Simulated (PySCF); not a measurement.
Calculation: PBE-D3(BJ)/def2-TZVP // BP86-D3(BJ)/def2-SVP (PySCF 2.14.0). Gas-phase values, no solvent. One relaxed conformer stands for a flexible species; it need not be the lowest. 

Reference species: [Zr(F)4(H2O)] (neutral, multiplicity 1).

| Item | Result |
|---|---|
| HOMO–LUMO gap | 7.20 eV |
| LUMO | -1.87 eV |
| HOMO | -9.07 eV |

Changed species: [Zr(F)4(CH3CN)] (adduct with CH3CN; the reference has adduct with H2O).

### Question
What does the change do to the HOMO–LUMO gap, LUMO and HOMO?

### Answer
the HOMO–LUMO gap decreases by 0.63 eV, to 6.57 eV; the LUMO drops by 0.34 eV, to -2.21 eV; the HOMO rises by 0.29 eV, to -8.78 eV.
